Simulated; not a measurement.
`F/C(S)=C\[SiH3]` + `[OH][SbH2]` → `[SiH3][O][SbH2]` + `C=C(F)S`  (ligand exchange at the Si–C bond)

Isolated molecules relaxed with PBE0-D4/def2-TZVP; ΔE leaves out vibrations. CCSD(T)/CBS is the MP2 limit (def2-TZVPP, def2-QZVPP) plus CCSD(T) − MP2 in def2-TZVPP, frozen cores. DFT in def2-TZVPP. HSE06 is defined as in plane-wave codes. Elements past krypton have def2 core potentials. For Sb outer-core shells are correlated without core-valence functions, which leaves a few kJ/mol of doubt a bond. Each species was taken in one conformer, which may not be the lowest.

`F/C(S)=C\[SiH3]`:

```xyz
10

F    -0.947   -1.285    0.828
C    -0.523   -0.903   -0.383
S    -1.102   -1.938   -1.670
C     0.203    0.196   -0.548
Si    0.641    1.396    0.799
H    -1.126   -3.060   -0.931
H     0.545    0.384   -1.560
H    -0.266    1.243    1.962
H     2.045    1.191    1.246
H     0.531    2.776    0.258
```

`[OH][SbH2]`:

Z-matrix (Å, degrees):
```
Sb
O 1 1.974
H 1 1.713 2 94.3
H 1 1.713 2 94.3 3 90.9
H 2 0.960 1 109.6 3 134.5
```

`[SiH3][O][SbH2]`:

Z-matrix (Å, degrees):
```
Si
O 1 1.633
H 1 1.493 2 110.9
H 1 1.488 2 110.7 3 120.0
H 1 1.486 2 109.1 3 -120.1
Sb 2 1.964 1 132.6 3 -18.8
H 6 1.714 2 93.4 1 150.3
H 6 1.716 2 94.6 1 -119.0
```

`C=C(F)S`:

```xyz
7

C    -0.871    0.339    0.186
C     0.325    0.265   -0.372
F     0.716    1.169   -1.275
S     1.615   -0.899   -0.134
H    -1.194   -0.388    0.915
H    -1.540    1.142   -0.093
H     0.949   -1.628    0.773
```

Q: Is it downhill or uphill in electronic energy at CCSD(T)/CBS, and by how much? (Estimate.)

A: the program gave: Downhill: ΔE = -87.8 kJ/mol.

Q: What do these levels give: LDA (SPW92), HSE06-D4, CAM-B3LYP-D4, r2SCANh, r2SCAN0, HSE06, LC-ωPBE, CCSD/def2-SVP, HF/def2-TZVPP, CCSD/def2-TZVPP, HF/CBS(def2), CCSD/CBS(def2)? (Best estimate.)

A: The calculation gave: LDA (SPW92) -70.0, HSE06-D4 -77.6, CAM-B3LYP-D4 -92.3, r2SCANh -83.8, r2SCAN0 -86.0, HSE06 -77.6, LC-ωPBE -83.8, CCSD/def2-SVP -86.0, HF/def2-TZVPP -109.9, CCSD/def2-TZVPP -91.5, HF/CBS(def2) -112.1, CCSD/CBS(def2) -91.8 kJ/mol.

Largest T1 diagnostic among the species: 0.014.

From r2SCAN to r2SCAN0 (25 % exact exchange), in def2-TZVPP and without D4, ΔE moves by −3.9 kJ/mol. Leaving LDA and LC-ωPBE aside and taking each functional with its dispersion term where it has one, the values, not all of them listed here, spread over 28.8 kJ/mol, from BHLYP-D4 to revPBE-D4.

Wall times of runs on species here (5 to 10 atoms): revPBE-D4/def2-TZVPP single point (4 runs), 1 to 2.3 s each; PBE-D4/def2-TZVPP single point (4 runs), 1.2 to 2.6 s each; CCSD(T)/def2-SVP single point (4 runs), 0.9 to 4.9 s each; B3LYP-D4/def2-TZVPP single point (4 runs), 1.4 to 4.8 s each; PBE0-D4/def2-TZVP relaxation (4 runs), 8.5 to 93 s each; PBE0-D4/def2-TZVP vibrational analysis (4 runs), 27 s to 2.9 min each. They ran on 2 to 4 threads of Arm Neoverse V1 or Arm Neoverse V2 (where recorded). Some hosts were shared with other jobs. The program was a development build.
